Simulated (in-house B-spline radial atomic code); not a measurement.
Successive ionisation energies of flerovium; each step leads to the configuration of the next row (after the last: [Xe] 4f14 5d4). Dirac energy differences include first-order Breit, QED and recoil terms. NIST's values go from ground level to ground level; the uncertainty of those that are theory runs from under 0.1 % in few-electron ions to several per cent in heavy many-electron ones. Computed with an all-electron radial atomic-structure program (B-spline basis): Dirac-Hartree-Fock, average of the configuration, finite nuclei.

For ions that NIST doesn't list, the configuration is carried over from the isoelectronic series.

```csv
ion,configuration,ionisation energy (eV),highest orbital,largest mean radius (bohr)
Fl31+,[Xe] 4f14 5d10 5f3 6s2,896.1,6s1/2,0.75709
Fl32+,[Xe] 4f14 5d10 5f2 6s2,935.7,6s1/2,0.75103
Fl33+,[Xe] 4f14 5d10 5f1 6s2,?,?,?
Fl34+,[Xe] 4f14 5d10 5f1 6s1,?,?,?
Fl35+,[Xe] 4f14 5d10 5f1,1045.3,5f7/2,0.5593
Fl36+,[Xe] 4f14 5d10,1323.3,5d5/2,0.52865
Fl37+,[Xe] 4f14 5d9,1366.7,5d5/2,0.52517
Fl38+,[Xe] 4f14 5d8,?,?,?
Fl39+,[Xe] 4f14 5d7,1454.8,5d5/2,0.51904
Fl40+,[Xe] 4f14 5d6,1499.3,5d5/2,0.51605
Fl41+,[Xe] 4f14 5d5,1544.3,5d5/2,0.51309
```

Question: Fill in the row of Fl33+.

Answer: ionisation energy (eV): 951.3; highest orbital: 6s1/2; largest mean radius (bohr): 0.74509.

Question: Fill in the row of Fl34+.

Answer: ionisation energy (eV): 983.3; highest orbital: 6s1/2; largest mean radius (bohr): 0.74054.

Question: Fill in the row of Fl38+.

Answer: ionisation energy (eV): 1410.6; highest orbital: 5d5/2; largest mean radius (bohr): 0.52208.

Time and hardware: 12 timed runs behind this took 0.79 to 2.2 s of wall time each (median 1.1 s), on one thread (processor not recorded).
